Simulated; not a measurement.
Po, 84 electrons, occupied as [Hg] 6p4.

Calculated with a radial shooting solver on a logarithmic mesh with Libxc functionals: scalar-relativistic Kohn-Sham, r2SCAN, spin-unpolarised, spherical densities, finite nucleus; meta-GGA in the generalised Kohn-Sham scheme; Fermi nuclear charge, rms radius 5.5628 fm.

Energy parts (eV):
total: -603768.10
kinetic: 686801.76
electron-nucleus: -1510585.45
Hartree: 230991.36
exchange-correlation: -10975.76

Orbitals (lengths in bohr, moments of r in powers of bohr; r(max) is where P^2 peaks):
\begin{tabular}{lrrrrr}
orbital & occ. & eigenvalue (eV) & r(max) & <r^4> & <r^2> \\ \hline
1s & 2 & -93323.24 & 0.009479 & 3.139e-07 & 0.0003357 \\
2s & 2 & -16875.26 & 0.05523 & 0.00004481 & 0.005074 \\
2p & 6 & -14396.20 & 0.04622 & 0.00003782 & 0.004360 \\
3s & 2 & -4108.223 & 0.1557 & 0.001596 & 0.03253 \\
3p & 6 & -3399.514 & 0.1564 & 0.001804 & 0.03392 \\
3d & 10 & -2696.160 & 0.1277 & 0.001389 & 0.02816 \\
4s & 2 & -962.9305 & 0.3495 & 0.03424 & 0.1544 \\
4p & 6 & -729.8127 & 0.3694 & 0.04615 & 0.1772 \\
4d & 10 & -465.1046 & 0.3748 & 0.06121 & 0.1977 \\
4f & 14 & -175.0737 & 0.3355 & 0.09173 & 0.2191 \\
5s & 2 & -175.0472 & 0.7542 & 0.7784 & 0.7380 \\
5p & 6 & -108.7927 & 0.8396 & 1.349 & 0.9572 \\
5d & 10 & -34.1298 & 0.9959 & 4.217 & 1.591 \\
6s & 2 & -17.4348 & 1.796 & 36.74 & 4.871 \\
6p & 4 & -5.8194 & 2.298 & 136.7 & 9.030 \\
\end{tabular}

The highest occupied level is 6p at -5.819 eV. The density falls to 0.001 e/bohr^3 at r = 4.72 bohr. The electron density at the nucleus is 3.486e+06 e/bohr^3 (large components only).

Timing: the run behind this took 0.2 s on one thread (processor not recorded).
